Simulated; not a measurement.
All-electron atom: the zinc ion Zn27+ in 1s1.75 2s1.25 (fractional occupations, a model configuration).

Calculated with a radial shooting solver on a logarithmic mesh with Libxc functionals: Dirac Kohn-Sham, PW91, spin-unpolarised, spherical densities, finite nucleus; Fermi nuclear charge, rms radius 3.9283 fm.

Energy parts (eV):
total: -24840.051
kinetic: 25470.001
electron-nucleus: -51037.940
Hartree: 1248.859
exchange-correlation: -520.972

Orbitals (lengths in bohr, moments of r in powers of bohr; <r^-3> diverges for s and p1/2; r(90%) holds 90 % of the orbital's charge):
| orbital | occ. | eigenvalue (eV) | r(90%) | <1/r> | <r^-3> | small-component weight |
|---|---|---|---|---|---|---|
| 1s1/2 | 1.75 | -11602.50 | 0.0889 | 30.45 | - | 1.19e-02 |
| 2s1/2 | 1.25 | -2742.940 | 0.313 | 7.393 | - | 2.79e-03 |
| 2p1/2 | 0 | -2689.477 | 0.277 | 7.339 | - | 2.75e-03 |
| 2p3/2 | 0 | -2657.361 | 0.281 | 7.168 | 1005 | 2.71e-03 |
| 3s1/2 | 0 | -1182.387 | 0.675 | 3.225 | - | 1.20e-03 |

The highest occupied level is 2s1/2 at -2742.9 eV. Summed over all electrons, <r^2> = 0.06702 bohr^2, which gives a Langevin (diamagnetic) susceptibility term of -0.0531 x 10^-6 cm^3/mol. The electron density at the nucleus is 2.17e+04 e/bohr^3. The density falls to 0.001 e/bohr^3 at r = 0.63 bohr.

Timing: the calculation behind this needed 0.03 s of wall time on one thread (processor not recorded).
